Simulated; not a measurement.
Reactions of C₂H₄FNOSi, SMILES `OC(F)=C=N[SiH3]`.

Gas-phase electronic energies from the program, PBE0-D4/def2-TZVP geometries. CBS: MP2 limit from def2 TZ/QZ plus the TZ coupled-cluster correction, frozen cores. This one scheme is used for every species. DFT in def2-TZVPP. B3LYP here is the variant with VWN-RPA as its local correlation; programs differ in this. For Ge, Se outer-core shells are correlated without core-valence functions, which leaves a few kJ/mol of doubt a bond. Scalar relativity is left out up to krypton. One conformer a species, not always the lowest. Close contacts that the SMILES don't draw, and that count in the energies: O···B 1.68 Å in `BCO`.

| reaction | CCSD(T)/CBS(def2) (kJ/mol) |
| --- | --- |
| `OC(F)=C=N[SiH3]` + `CN[SiH2]F` → `CN([SiH3])[SiH2]F` + `N=C=C(O)F` | -3 |
| `OC(F)=C=N[SiH3]` + `[AlH2][SeH]` → `[AlH2][Se][SiH3]` + `N=C=C(O)F` | ? |
| `OC(F)=C=N[SiH3]` + `OC(O)[SiH3]` → `OC([SiH3])O[SiH3]` + `N=C=C(O)F` | -35 |
| `OC(F)=C=N[SiH3]` + `[SH][GeH3]` → `[SiH3][S][GeH3]` + `N=C=C(O)F` | -15 |
| `OC(F)=C=N[SiH3]` + `BCO` → `BCO[SiH3]` + `N=C=C(O)F` | ? |
| `OC(F)=C=N[SiH3]` + `COB(O)S` → `COB(S)O[SiH3]` + `N=C=C(O)F` | -38 |

Question: Fill in the missing values. (An estimate is asked.)

Answer: The calculation gave: `OC(F)=C=N[SiH3]` + `[AlH2][SeH]` → `[AlH2][Se][SiH3]` + `N=C=C(O)F`: -17.2 kJ/mol; `OC(F)=C=N[SiH3]` + `BCO` → `BCO[SiH3]` + `N=C=C(O)F`: -36.2 kJ/mol.

Largest T1 diagnostic: 0.014, for `N=C=C(O)F`.

Wall times of runs on species here (5 to 13 atoms): PBE0-D4/def2-TZVPP single point (14 runs), 1.4 to 4.6 s each on 2 to 4 threads, plus one NVIDIA H100 GPU for one of the runs; PBE0-D4/def2-TZVP vibrational analysis (9 runs), 33 s to 3.2 min each on 2 threads. They ran on various AMD EPYC, Arm Neoverse and Intel Xeon processors (where recorded). Some hosts and some GPUs were shared, so the times are rough. The program was a development build.
